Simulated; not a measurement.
The astatine ion At35+, configuration [Kr] 4d10 4f4. Method: scalar-relativistic Kohn-Sham, LDA (Slater exchange, VWN5 correlation), spin-polarised, spherical densities, finite nucleus; open shells are filled with parallel spins first (spin-orbit coupling, left out, can overturn this in heavy ions); Fermi nuclear charge, rms radius 5.5391 fm; computed with a radial shooting solver on a logarithmic mesh with Libxc functionals.

X-ray form factor f0, the Fourier transform of the density (f0(0) = 50):

sin(theta)/lambda (1/angstrom),f0 (electrons)
0.05,49.929
0.1,49.716
0.15,49.365
0.2,48.880
0.25,48.267
0.3,47.534
0.4,45.744
0.5,43.596
0.6,41.187
0.8,35.979
1,30.847
1.25,25.302
1.5,21.099
2,16.120

Run time: the run behind this needed 0.2 s of wall time on one thread (processor not recorded).
